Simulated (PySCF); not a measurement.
Shifts of the heteroatoms

Structure with atom numbers: `[O:1]=[CH:2][SiH2:3][O:4]/[C:5]([SiH3:6])=[CH:7]\[SiH3:8]` (H(Xn): hydrogen on atom n).

- GIAO PBE0/pcSseg-1 shieldings
- coordinates at the GFN2-xTB level
- program: PySCF
- fast rotation and ring inversion assumed for equivalent nuclei, one conformer, relativity neglected, in vacuum

**Question.** Where does $^{29}$Si resonate?

**Answer.** 
```csv
atoms,environment,σ (ppm),δ (ppm)
Si3,"silicon bonded to C, O, 2 H",409.2,-56.4
Si6,"silicon bonded to C, 3 H",429.2,-72.8
Si8,"silicon bonded to C, 3 H",439.9,-81.6
```

Shieldings were converted by a linear fit to measured shifts: $^{29}$Si (scatter 8.9 ppm rms, 25.8 ppm with the 6 outliers that the fit left out vs TMS, solution or neat liquid). A few per cent of atoms miss by over 2 rms, more outside the fitted compound classes.

On a 600 MHz spectrometer $^{29}$Si resonates near 119.2 MHz, so 1 ppm is 119.2 Hz.

**Question.** Where does $^{17}$O resonate?

**Answer.** 
```
atoms             environment  σ (ppm)  δ (ppm)
   O1         carbonyl oxygen   -641.0    850.6
   O4  oxygen bonded to C, Si    203.3     81.5
```

Shieldings were converted by a linear fit to measured shifts: $^{17}$O: δ = 266.70 − 0.911σ (rms 10.7 ppm, 155 shifts, 12.2 ppm with the 3 outliers that the fit left out vs liquid water, solution or neat liquid). Occasional misses reach two or three times the rms, and more in compound classes unlike the fitted ones.

On a 500 MHz spectrometer $^{17}$O resonates near 67.8 MHz, so 1 ppm is 67.8 Hz.

Cost: the PBE0/pcSseg-1 NMR shielding run behind this (18 atoms in its input) took 74 s (wall time) on one thread of Arm Neoverse N1, with a peak memory of 0.93 GiB. The host was shared, so the time is rough.
